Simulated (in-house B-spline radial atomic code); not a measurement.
Binding energies in Pu VII (Pu6+)

NIST's tabulated ground configuration is [Xe] 4f14 5d10 5f3 6s2 6p5; each binding energy is the energy of the ion with one electron taken from that subshell, relaxed, less that of the parent. Computed with a radial B-spline atomic code at the basis-set limit: Dirac-Hartree-Fock, average of configuration, Fermi nucleus of rms radius 5.8948 fm. Energies include first-order Breit, QED and recoil terms.

| subshell | X-ray name | binding energy (eV) | -ε (eV) | relaxation (eV) |
| --- | --- | --- | --- | --- |
| 1s | K | 121867 | 122765.6 | 104.2 |
| 2s | L1 | 23200.2 | 23372.9 | 61.4 |
| 3s | M1 | 6028.6 | 6086.2 | 33.8 |
| 3d3/2 | M4 | 4061.6 | 4106.0 | 35.7 |
| 3d5/2 | M5 | 3866.9 | 3907.4 | 34.5 |
| 4s | N1 | 1653.8 | 1674.4 | 14.7 |
| 4d3/2 | N4 | 940.1 | 954.8 | 13.4 |
| 4d5/2 | N5 | 892.3 | 905.9 | 12.8 |
| 5s | O1 | 443 | 449.3 | 5.0 |
| 5d3/2 | O4 | 200.4 | 203.9 | 3.4 |
| 5d5/2 | O5 | 190.8 | 194.0 | 3.2 |
| 6s | P1 | 127.8 | 128.9 | 0.8 |
| 6p | - | 94.87 | 95.55 | 0.56 |
| 5f | - | 79.93 | 81.40 | 1.63 |

Relaxation = -ε minus the binding energy without Breit, QED and recoil terms.

(1) What does it cost to remove both a 3s and a 4d5/2 electron?

(2) What does it cost to remove both a 3s and a 6p electron?

(3) What does it cost to remove both a 5s and a 5d5/2 electron?

Answers

(1) 6973 eV, which is 52.12 eV more than the two single binding energies together.

(2) 6140.5 eV, which is 17.06 eV more than the two single binding energies together.

(3) 657.31 eV, which is 23.54 eV more than the two single binding energies together.

Cost: 38 timed runs behind this needed 1.3 to 1.6 s of wall time each (median 1.4 s), on one thread (processor not recorded).
